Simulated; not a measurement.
The numbers below are computed, except where a source is named.
Mt, 109 electrons, occupied as [Rn] 5f14 6d6 7s2 7d1 (a chosen configuration; the ground configuration is not known).

Code: a radial shooting solver on a logarithmic mesh with Libxc functionals. Model: non-relativistic Kohn-Sham, Tao-Mo meta-GGA, spin-polarised, spherical densities, point nucleus; open shells are filled with parallel spins first (spin-orbit coupling, left out, can overturn this in heavy ions); meta-GGA in the generalised Kohn-Sham scheme; relativity is left out, which matters for an element this heavy.

Energy parts (eV):
total: -1044540.34
kinetic: 1044368.31
electron-nucleus: -2476185.97
Hartree: 402834.37
exchange-correlation: -15557.05

Orbitals (lengths in bohr, moments of r in powers of bohr):
orbital  occ.  eigenvalue (eV)      <r^2>
1s up       1        -142918.6  0.0002563
1s down     1        -142918.6  0.0002563
2s up       1        -25661.55   0.003887
2s down     1        -25661.39   0.003887
2p up       3        -24958.78   0.002843
2p down     3        -24958.66   0.002843
3s up       1        -6850.567    0.02283
3s down     1        -6850.510    0.02283
3p up       3        -6495.666    0.02066
3p down     3        -6495.611    0.02066
3d up       5        -5837.127    0.01539
3d down     5        -5837.023    0.01539
4s up       1        -1903.058    0.09666
4s down     1        -1902.989    0.09665
4p up       3        -1729.650    0.09545
4p down     3        -1729.565    0.09544
4d up       5        -1405.334    0.09101
4d down     5        -1405.213    0.09101
4f up       7        -948.8230    0.07819
4f down     7        -948.7002    0.07818
5s up       1        -455.5237     0.3728
5s down     1        -455.3341     0.3730
5p up       3        -380.8410     0.3942
5p down     3        -380.6586     0.3942
5d up       5        -246.1043     0.4492
5d down     5        -245.9046     0.4489
5f up       7         -76.3647     0.6381
5f down     7         -75.9446     0.6321
6s up       1         -75.8306      1.720
6s down     1         -73.8184      1.697
6p up       3         -52.4821      2.056
6p down     3         -50.1402      2.032
6d up       5         -16.7587      3.580
6d down     1         -14.1530      3.744
7s up       1          -8.7890      11.21
7s down     1          -7.9306      12.15
7d up       1          -0.8062      96.26

The highest occupied level is 7d up at -0.806 eV. The density falls to 0.001 e/bohr^3 at r = 4.78 bohr. The spin density at the nucleus is -0.490 e/bohr^3 (1s -0.023, 2s -0.233, 3s -0.234, 4s 0.029, 5s 0.894, 6s -4.883, 7s 3.960). Spin moment in Bohr magnetons: 5.

The run behind this needed 0.28 s (wall time) on one thread (processor not recorded).
